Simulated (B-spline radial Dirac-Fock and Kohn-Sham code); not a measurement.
# Ionisation of each subshell: Rn¹⁸⁺

System: radon as Rn¹⁸⁺, configuration [Xe] 4f14; nuclear rms radius 5.6915 fm (A = 222).

The computed values come from a radial finite-basis atomic code: Dirac-Fock (average of configuration) total-energy differences with a finite nucleus, the Breit interaction including its frequency dependence, and self-energy and vacuum-polarisation corrections. Correlation energy is missing from these numbers. Energies are counted from the vacuum level.

All terms are in eV, carry their sign (relaxation lowers the binding energy) and add up to the binding energy; ⟨r⟩ is the mean radius of the orbital in the initial state.

```
subshell  −ε (Koopmans)  relaxation    Breit      QED  binding energy  ⟨r⟩ (bohr)
       K        99473.6      -88.73  -380.34  -201.78         98802.8       0.015
      L1        18591.9      -49.49   -45.62   -31.99         18464.8       0.062
      L2        17872.1      -54.76   -75.28    -1.54         17740.6       0.051
      L3        15117.2      -49.94   -42.26    -3.85         15021.1       0.060
      M1         4925.5      -24.34    -8.84    -7.52          4884.8       0.162
      M2         4601.3      -25.69   -14.94    -0.57          4560.1       0.153
      M3         3970.1      -23.12    -7.81    -1.00          3938.2       0.170
      M4         3449.7      -26.40    -6.63     0.55          3417.2       0.148
      M5         3318.6      -25.52    -4.35     0.21          3288.9       0.153
      N1         1501.7       -7.06    -2.03    -1.94          1490.6       0.355
      N2         1357.4       -7.13    -3.46    -0.10          1346.7       0.355
      N3         1195.9       -5.88    -1.61    -0.22          1188.2       0.388
      N4          961.6       -6.08    -1.13     0.16           954.5       0.389
      N5          931.1       -5.71    -0.60     0.08           924.8       0.400
      N6          625.8       -6.16    -0.04     0.13           619.8       0.395
      N7          618.5       -5.96     0.18     0.10           612.8       0.400
      O1          576.8       -0.77    -0.53    -0.49           575.0       0.735
      O2          515.8       -0.77    -0.83    -0.02           514.2       0.761
      O3          475.4       -0.60    -0.38    -0.05           474.3       0.820
```

For the deepest level, K (1s), the Breit terms make up -0.385 % of the binding energy, QED -0.204 % and orbital relaxation -0.090 %.

Spin-orbit splittings: 2p 2719.4 eV, 3p 621.9 eV, 3d 128.3 eV, 4p 158.6 eV, 4d 29.70 eV, 4f 6.99 eV, 5p 39.85 eV.

Going to the tabulated ground configuration of the next ion removes an electron from O3 (5p3/2), computed at 474.3 eV. NIST lists 488 ± 25 eV as the ionisation energy of this species (theoretical), +13.67 eV from the computed value, within the stated uncertainty.
